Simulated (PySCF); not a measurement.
InMe2(acac), C7H13InO2.
Bonds: In1–C2, In1–C6, In1–O10, In1–O16, O10–C11, C11–C12, C11–C13, C13–C14, C14–C15, C14–O16. Hydrogens: H3, H4, H5 on C2; H7, H8, H9 on C6; H17, H18, H19 on C12; H20 on C13; H21, H22, H23 on C15.

Method: PBE0-D3(BJ)/def2-SVP geometry optimisation, gas phase, def2 core potentials past Kr in PySCF.

Question: Give the optimised bond lengths and angles.

Answer: 
```json
{"bond": "In1–C2, In1–C6", "length (Å)": "2.148"}
{"bond": "In1–O10, In1–O16", "length (Å)": "2.186"}
{"bond": "C2–H3 and 5 like bonds", "length (Å)": "1.100"}
{"bond": "O10–C11, C14–O16", "length (Å)": "1.267"}
{"bond": "C11–C12, C14–C15", "length (Å)": "1.504"}
{"bond": "C11–C13, C13–C14", "length (Å)": "1.407"}
{"bond": "C12–H17 and 5 like bonds", "length (Å)": "1.100"}
{"bond": "C13–H20", "length (Å)": "1.090"}
```

Bonds in one row agree within 0.01 Å and their mean is given. A selection of angles:
```json
{"angle": "C2–In1–C6", "degrees": "139.8"}
{"angle": "C2–In1–O10", "degrees": "105.3"}
{"angle": "C6–In1–O10", "degrees": "103.8"}
{"angle": "O10–In1–O16", "degrees": "84.3"}
{"angle": "In1–O10–C11", "degrees": "128.3"}
{"angle": "O10–C11–C12", "degrees": "115.0"}
{"angle": "O10–C11–C13", "degrees": "126.3"}
{"angle": "C12–C11–C13", "degrees": "118.7"}
{"angle": "C11–C13–C14", "degrees": "126.5"}
```

Torsions: C2–In1–O10–C11 -106° (anticlinal); C2–In1–O16–C14 107° (anticlinal); In1–O10–C11–C12 -179° (antiperiplanar); O10–C11–C13–C14 1° (synperiplanar); C11–C13–C14–C15 180° (antiperiplanar); C13–C14–O16–In1 -2° (synperiplanar). The mirror-image conformer, all signs reversed, is as good.

In1 (indium bonded to 2 C and 2 O) has angles from 84.3° to 139.8°. The 4 C–C bonds span 1.407 Å (C11–C13) to 1.504 Å (C11–C12), a spread of 0.097 Å. Of the pairs four or more bonds apart, H20···H21 is among the closest relative to their van der Waals radii: 2.29 Å, 95 % of the sum of Bondi's values.

Not checked by PBE0-D3(BJ)/def2-SVP frequencies. One conformer, not necessarily the lowest.

Cost: the PBE0-D3(BJ)/def2-SVP geometry optimisation behind this (23 atoms in its input) took 20 min of wall time on one thread of Arm Neoverse V1, with a peak memory of 1.1 GiB. The host was shared with other jobs, which can slow a run.
